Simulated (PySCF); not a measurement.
Coordinates in bohr (charge 0 multiplicity 1):
```
Lr    0.0000    0.0000    0.2190
S     0.0000    0.0000   -4.2423
F     0.0000    0.0000    4.1203
```

All numbers come from PySCF, PBE0, basis Lr Stuttgart RSC 1997 with ECP60, S def2-TZVP, F def2-TZVP (scalar-relativistic core potentials, no spin–orbit coupling, density fitting).

This geometry of LrSF is a stationary point at this level.

Problem. What is the point group?

Solution. C∞v.

Problem. Is it a minimum?

Solution. No: it has 2 imaginary modes (one degenerate set), at 109i cm⁻¹ (π).

Problem. List the harmonic modes with their infrared intensities.

Solution. 
```json
{"symmetry": "π", "ω (cm⁻¹)": "109i", "IR (km/mol, summed over degenerate members)": "–", "type": "bend"}
{"symmetry": "σ+", "ω (cm⁻¹)": "403", "IR (km/mol, summed over degenerate members)": "55.6", "type": "stretch"}
{"symmetry": "σ+", "ω (cm⁻¹)": "501", "IR (km/mol, summed over degenerate members)": "112", "type": "stretch"}
```

Problem. Give the atomic charges and bond orders.

Solution. 
```json
{"atom": "Lr1", "Mulliken": "1.16", "Löwdin": "0.59", "polar tensor": "1.75", "Mayer order to Lr1": "–"}
{"atom": "S2", "Mulliken": "-0.61", "Löwdin": "-0.17", "polar tensor": "-0.84", "Mayer order to Lr1": "2.19"}
{"atom": "F3", "Mulliken": "-0.55", "Löwdin": "-0.42", "polar tensor": "-0.91", "Mayer order to Lr1": "0.74"}
```

In C∞v the vibrations span π + 2σ+.

Stability towards spin polarisation was not tested. This need not be the most stable arrangement of these atoms. No spin–orbit coupling is included, which matters more the heavier the element.

Run time: the PySCF run behind this (3 atoms in its input) needed 82 s of wall time on 8 threads (processor not recorded).
